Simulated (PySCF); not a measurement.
F2GaH3OS, neutral, multiplicity 1. Atoms are numbered in the order given.

```xyz
8

Ga     0.4257     0.1833    -0.2072
F      0.9970     1.5404     0.7435
F      1.1991    -1.3662     0.1028
O     -0.2641     0.4607    -1.8283
H     -0.1675     1.3702    -2.1288
S     -1.7062    -0.6031     0.9289
H     -2.2398    -0.8235    -0.2954
H     -1.1441    -1.8329     0.9958
```
Charge 0, spin multiplicity 1.

Coordinates come from a PBE0-D3(BJ)/def2-SVP optimisation. The values are those of a single conformer.

Computed with r2SCAN/def2-TZVP (PySCF).

ESP charges are fitted to the potential on shells at 1.4 to 2.0 van der Waals radii. Atomic charges (e):

```json
[
 {"atom": "Ga1", "ESP fit": "1.03", "Löwdin": "-0.22"},
 {"atom": "F2", "ESP fit": "-0.45", "Löwdin": "-0.12"},
 {"atom": "F3", "ESP fit": "-0.45", "Löwdin": "-0.14"},
 {"atom": "O4", "ESP fit": "-0.78", "Löwdin": "-0.21"},
 {"atom": "H5", "ESP fit": "0.40", "Löwdin": "0.17"},
 {"atom": "S6", "ESP fit": "-0.14", "Löwdin": "0.34"},
 {"atom": "H7", "ESP fit": "0.19", "Löwdin": "0.09"},
 {"atom": "H8", "ESP fit": "0.20", "Löwdin": "0.09"}
]
```
